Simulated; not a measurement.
**Abstraction of Cl: GeH(CH3)2Cl + CF3 → GeH(CH3)2 + CClF3**

Species: GeH(CH3)2Cl, singlet; CF3 (trifluoromethyl radical) `F[C](F)F`, doublet; GeH(CH3)2, doublet; CClF3 `FC(F)(F)Cl`, singlet. A radical takes Cl: the energy is the difference in strength between the Ge–Cl bond broken and the C–Cl bond made.

Shapes, held fixed at every level: PBE0-D4/def2-TZVP. Programs: an electronic-structure code. The zero-point and thermal change to 298 K, harmonic and unscaled (PBE0-D4/def2-TZVP), is -1.4 kJ/mol.

(1) Estimate ΔH(298 K) of this reaction.

Answers

(1) The highest level, CCSD(T)/def2-TZVPP, gives ΔH(298 K) = +73.2 kJ/mol; the levels span +44.6 to +79.6. The column of differences is taken from that level and isn't an error. No measured value is set beside it here. Open shells run unrestricted. Relativity is left out for Ge. Outer-core shells of Ge are correlated in most correlated rows, in sets that cover them unevenly. Core time is wall time times threads, on shared x86 and Arm servers, and rough.

```json
{"level": "MP2/def2-SVP", "kind": "perturbation theory", "ΔH(298 K) (kJ/mol)": "+61.6", "less CCSD(T)/def2-TZVPP": "-11.6", "core time (sum over the molecules)": "–"}
{"level": "SPW92/def2-TZVPP", "kind": "LDA", "ΔH(298 K) (kJ/mol)": "+44.6", "less CCSD(T)/def2-TZVPP": "-28.6", "core time (sum over the molecules)": "12 s"}
{"level": "PBE-D4/def2-TZVPP", "kind": "GGA", "ΔH(298 K) (kJ/mol)": "+63.0", "less CCSD(T)/def2-TZVPP": "-10.2", "core time (sum over the molecules)": "24 s"}
{"level": "r2SCAN-D4/def2-TZVPP", "kind": "meta-GGA", "ΔH(298 K) (kJ/mol)": "+74.0", "less CCSD(T)/def2-TZVPP": "+0.8", "core time (sum over the molecules)": "47 s"}
{"level": "PBE0-D4/def2-TZVPP", "kind": "global hybrid", "ΔH(298 K) (kJ/mol)": "+70.8", "less CCSD(T)/def2-TZVPP": "-2.4", "core time (sum over the molecules)": "30 s"}
{"level": "r2SCAN0-D4/def2-TZVPP", "kind": "global hybrid", "ΔH(298 K) (kJ/mol)": "+79.6", "less CCSD(T)/def2-TZVPP": "+6.4", "core time (sum over the molecules)": "48 s"}
{"level": "CCSD(T)/def2-SVP", "kind": "coupled cluster or CI", "ΔH(298 K) (kJ/mol)": "+60.8", "less CCSD(T)/def2-TZVPP": "-12.4", "core time (sum over the molecules)": "63 s"}
{"level": "CCSD(T)/def2-TZVPP", "kind": "coupled cluster or CI", "ΔH(298 K) (kJ/mol)": "+73.2", "less CCSD(T)/def2-TZVPP": "0.0", "core time (sum over the molecules)": "24 min"}
```

Time and hardware: 32 timed runs behind this (inputs of 4 to 11 atoms) needed 0.7 s to 4.5 min of wall time each (median 3.4 s), on 2 to 4 threads of Arm Neoverse V1 or Arm Neoverse V2 (where recorded). Of these: PBE-D4/def2-TZVPP single point (4 runs), 1.4 to 2.8 s each; PBE0-D4/def2-TZVPP single point (4 runs), 1.3 to 3.6 s each; r2SCAN-D4/def2-TZVPP single point (4 runs), 2.2 to 6.5 s each; r2SCAN0-D4/def2-TZVPP single point (4 runs), 2.2 to 6.5 s each; PBE0-D4/def2-TZVP vibrational analysis (4 runs), 20 s to 2.3 min each; CCSD(T)/def2-TZVPP single point (4 runs), 14 s to 4.5 min each. Each time covers all that its run computed. Some hosts were shared with other jobs. The program was a development build.
